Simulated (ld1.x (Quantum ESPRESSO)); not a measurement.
## Building the TM potential for U (PBE, fully relativistic).

```
Element                 : uranium
Generator               : ld1.x (Quantum ESPRESSO) 7.5
Type                    : norm-conserving Troullier–Martins (Kleinman–Bylander form)
Functional              : PBE
Relativity              : fully relativistic
Frozen core             : [Xe] 4f14 5d10
Valence charge          : 14
Reference configuration : 5f3 6s2 6p6 6d1 7s1.5 7p0.5
Partial waves           : 6s (bound): rc 1.40 bohr; 6p (bound): rc 3.00 bohr; 6d (bound): rc 4.20 bohr; 5f (bound): rc 1.55 bohr
Local potential         : all-electron potential smoothed inside 3.90 bohr (lloc = -1)
Core correction         : none
```

Open shells are filled in proportion to 2j + 1 (rel_dist='average').

Occupied shells without a wave of their own: 7p, 7s. They enter only through the test configuration that unscreens the potential.

Poles of the logarithmic derivatives, all-electron (AE) and pseudo (PS). s: poles at 0.1, 3.1 (AE) and 0.3, 2.7 (PS) Ry. p1/2: poles at 0.6, 3.7 (AE) and 0.8, 4.1 (PS) Ry. p3/2: poles at -1.6, 1.0, 4.3 (AE) and -1.6, 1.1, 4.3 (PS) Ry. d3/2: poles at -0.1, 2.1 (AE) and -0.1, 2.3 (PS) Ry. d5/2: poles at -0.0, 2.2 (AE) and -0.0, 2.3 (PS) Ry. f5/2: poles at -0.3, 1.5, 4.2 (AE) and -0.3, 1.8 (PS) Ry. f7/2: poles at -0.2, 1.5, 4.2 (AE) and -0.2, 1.8 (PS) Ry. Test radius 4.52 bohr.

* Configuration tests: 1 of 7 tests not solved or not reliable; not counted: 5f3 6s2 6p6 6d2 7s1 7p0 (solver errors, printed error -1375 eV)

An occupied level of the Bessel-basis test differs from the generator's by 0.04 Ry, so cutoffs and ghosts were not judged. The potential misses its own reference levels by up to 0.8 eV.

The calculation behind this took 4.6 s of wall time on one thread (processor not recorded).
